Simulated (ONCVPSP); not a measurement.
protactinium: one change to an ONCV potential, before and after

- Element: protactinium
- Generator: ONCVPSP 4.0.1
- Type: optimised norm-conserving Vanderbilt (ONCV)
- Functional: LDA (Perdew-Zunger)
- Relativity: scalar-relativistic
- Frozen core: [Xe] 4f14 5d10
- Valence charge: 13
- Reference configuration: 5f2 6s2 6p6 6d1 7s1.75 7p0.25
- Partial waves: 6s+7s: rc 2.60 bohr, ncon 3, nbas 6, qcut 5.3 1/bohr, 2 projectors; 6p+7p: rc 3.50 bohr, ncon 4, nbas 9, qcut 4.1 1/bohr, 2 projectors; 6d: rc 4.00 bohr, ncon 4, nbas 9, qcut 3.5 1/bohr, 2 projectors, debl 1.7 Ha; 5f: rc 1.40 bohr, ncon 4, nbas 8, qcut 6.8 1/bohr, 3 projectors, debl 2.7 Ha
- Local potential: polynomial inside 1.30 bohr (lpopt 2, dvloc0 2 Ha)
- Core correction: Teter function, fcfact 3.75, rcfact 1.3

Change: reference 5f2 6s2 6p6 6d1 7s1 7p1.

Cutoffs: the cutoffs (Ha) at which the residual kinetic energy of the hardest occupied pseudo-wave falls to 1 and 0.1 mHa per electron; they do not see the model core or the augmentation charge, which bear on the density cutoff. Errors are all-electron minus pseudo energies relative to the spin-unpolarised reference configuration.

What does the change do?

The potential gets neither clearly harder nor softer (134 Ha and 163 Ha → 134 Ha and 164 Ha); neither file shows a bound ghost.

```csv
quantity,base,changed
"cutoff, loose",134 Ha,134 Ha
"cutoff, tight",163 Ha,164 Ha
loose cutoff by channel,"s 8.9 Ha, p 4.8 Ha, d 3.9 Ha, f 134 Ha","s 8.9 Ha, p 4.8 Ha, d 4.0 Ha, f 134 Ha"
bound ghosts,none,none
GHOST(+) flags under 300 eV,"s at 58.4 eV, f at 163.9 eV, d at 209.5 eV","s at 57.6 eV, f at 162.9 eV, d at 206.5 eV"
"largest error over its own tests, meV",-12,-9.7
s: phases at 2.64 bohr within 0.05 rad from the reference energy up to (Ha; the scan ends near 5),2.0,1.9
p: phases at 3.56 bohr within 0.05 rad from the reference energy up to (Ha; the scan ends near 5),1.7,1.6
d: phases at 4.06 bohr within 0.05 rad from the reference energy up to (Ha; the scan ends near 5),2.3,2.3
f: phases at 1.42 bohr within 0.05 rad from the reference energy up to (Ha; the scan ends near 5),to the end of the scan,to the end of the scan
"rms error of d²Exc/dni dnj with the model core, mHa",2.08,2.10
```

Timing: of two timed runs behind this, the shorter took 6.4 s of wall time and the longer 6.5 s, on one thread (processor not recorded).
